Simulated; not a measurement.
Cost and result for the atomization energy of CH$_{2}$NOSb (`O=[C]1[NH][SbH]1`) (6 atoms, 6 bonds).

```xyz
6

O    -0.504   -1.428    1.324
C    -0.008   -0.667    0.563
N     0.569    0.489    0.435
Sb    0.495   -0.125   -1.579
H     0.547    1.261    1.092
H    -1.099    0.469   -1.836
```

Total charge 0; spin multiplicity 1. Correlated methods include outer-core shells of Sb, which these sets cover unevenly. Sb takes the def2 core potential. All single points use the PBE0-D4/def2-TZVP geometry. Program: an electronic-structure code. All runs use 2 threads of an Arm Neoverse V1 on a shared host. Times are those of one run each, without the atoms' runs, and a repeat can differ threefold. Electronic energies, without spin–orbit coupling; frozen cores. CCSD(T)/CBS adds CCSD(T) − MP2 in def2-TZVPP to the MP2 limit, and its time is that of the two runs behind it. T1 = 0.018; the RHF reference is unstable towards UHF. With those shells the extrapolation isn't a true limit. HSE06 is the plane-wave form, built on full-range PBE exchange.

CCSD(T)/CBS is a level of theory with its own doubt, some kJ/mol a heavy atom from the limit and from the frozen cores, so smaller differences don't rank the functionals.

```tsv
level	functions	wall time
LDA (SPW92)/def2-TZVPP	171	1.2 s
revPBE-D4/def2-TZVPP	171	2 s
PBE-D4/def2-TZVPP (with forces)	171	2.4 s
BHLYP-D4/def2-TZVPP	171	2.7 s
HSE06-D4/def2-TZVPP	171	3 s
CAM-B3LYP-D4/def2-TZVPP	171	3.2 s
CCSD(T)/def2-SVP	78	4.3 s
B2PLYP/def2-TZVPP	171	5.5 s
PBE-QIDH/def2-TZVPP	171	6.5 s
B97M-V/def2-TZVPP	171	8 s
MP2/def2-QZVPP	313	15 s
CCSD(T)/def2-TZVPP	171	83 s
CCSD(T)/CBS(def2)	–	98 s
```

Problem. What atomization energy does each give, and how far from CCSD(T)/CBS? (Estimate.)

Solution. The calculation gave: 
```csv
level,atomization (kcal/mol),difference from CCSD(T)/CBS,per bond
LDA (SPW92)/def2-TZVPP,619.6,122.4,20.4
revPBE-D4/def2-TZVPP,514.5,17.3,2.9
PBE-D4/def2-TZVPP (with forces),535.2,38.0,6.3
BHLYP-D4/def2-TZVPP,464.3,-32.9,-5.5
HSE06-D4/def2-TZVPP,503.4,6.2,1.0
CAM-B3LYP-D4/def2-TZVPP,501.9,4.7,0.8
CCSD(T)/def2-SVP,448.9,-48.3,-8.1
B2PLYP/def2-TZVPP,495.5,-1.7,-0.3
PBE-QIDH/def2-TZVPP,487.0,-10.2,-1.7
B97M-V/def2-TZVPP,505.9,8.7,1.4
MP2/def2-QZVPP,505.9,8.7,1.4
CCSD(T)/def2-TZVPP,475.1,-22.1,-3.7
CCSD(T)/CBS(def2),497.2,0.0,0.0
```

Leaving LDA and LC-ωPBE aside and taking each functional with its dispersion term where it has one, the values spread over 70.9 kcal/mol, from BHLYP-D4 to PBE-D4. LDA lies +87.6 kcal/mol from PBE without D4, its usual overbinding. In def2-TZVPP, CCSD(T) changes the Hartree–Fock value by +205.9 kcal/mol (the triples alone add +19.1 kcal/mol) and MP2 changes it by +223.4 kcal/mol; breaking electron pairs costs correlation energy, which Hartree–Fock lacks. From BLYP to BHLYP (50 % exact exchange), in def2-TZVPP and without D4, the atomization energy moves by −54.1 kcal/mol: exact exchange takes away binding that semilocal exchange gives to molecules.
